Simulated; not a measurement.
Po33+, 51 electrons, occupied as [Kr] 4d10 4f5.

All-electron calculation, non-relativistic Kohn-Sham, LB94 model potential, spin-polarised, spherical densities, point nucleus; open shells are filled with parallel spins first (spin-orbit coupling, left out, can overturn this in heavy ions); relativity is left out, which matters for an element this heavy. Program: a radial shooting solver on a logarithmic mesh with Libxc functionals.

Energy parts (hartree):
part                   energy
kinetic            20131.3851
electron-nucleus  -45509.2854
Hartree             5594.4752
(The LB94 potential has no energy functional, so no total or exchange-correlation energy is given.)

Orbitals (lengths in bohr, moments of r in powers of bohr; <r^-3> diverges for s and p1/2; r(max) is where P^2 peaks; r(90%) holds 90 % of the orbital's charge):
orbital  occ.  eigenvalue (hartree)       <r^4>   r(max)  r(90%)  <r^-3>
1s up       1             -3105.347   4.716e-07  0.01196  0.0320       -
1s down     1             -3105.348   4.716e-07  0.01196  0.0320       -
2s up       1             -564.0560  0.00007496  0.06484   0.116       -
2s down     1             -564.0680  0.00007496  0.06484   0.116       -
2p up       3             -545.6018  0.00004668  0.05022   0.103   21250
2p down     3             -545.6103  0.00004668  0.05022   0.103   21250
3s up       1             -169.7913    0.002427   0.1761   0.274       -
3s down     1             -169.7265    0.002416   0.1760   0.274       -
3p up       3             -160.9642    0.002122   0.1653   0.266    4744
3p down     3             -160.9138    0.002113   0.1653   0.266    4753
3d up       5             -144.4549    0.001382   0.1294   0.240   851.7
3d down     5             -144.4355    0.001375   0.1294   0.240   852.7
4s up       1             -68.87341     0.04175   0.3793   0.556       -
4s down     1             -68.56575     0.04201   0.3796   0.557       -
4p up       3             -64.90800     0.04230   0.3756   0.559    1321
4p down     3             -64.59859     0.04260   0.3759   0.560    1313
4d up       5             -57.64443     0.04190   0.3613   0.561   223.4
4d down     5             -57.33127     0.04227   0.3616   0.562   222.3
4f up       5             -48.11767     0.03543   0.3012   0.542   58.44
4f down     0             -47.82213     0.03573   0.3005   0.543   58.60

The highest occupied level is 4f up at -1309.3 eV. Spin moment in Bohr magnetons: 5. The electron density at the nucleus is 4.263e+05 e/bohr^3. Summed over all electrons, <r^2> = 4.437 bohr^2, which gives a Langevin (diamagnetic) susceptibility term of -3.51 x 10^-6 cm^3/mol. The density falls to 0.001 e/bohr^3 at r = 1.12 bohr. The spin density at the nucleus is -0.582 e/bohr^3 (1s 0.025, 2s 0.585, 3s -9.556, 4s 8.363). For comparison, the ionisation energy in NIST's Atomic Spectra Database is 1320 eV (theoretical). In exact Kohn-Sham theory the highest level is minus the ionisation energy; the functional's error, spin-orbit coupling or QED terms that a run lacks, the filling of open shells and the uncertainty of a tabulated value can all part the two.

The run behind this took 0.12 s of wall time on one thread (processor not recorded).
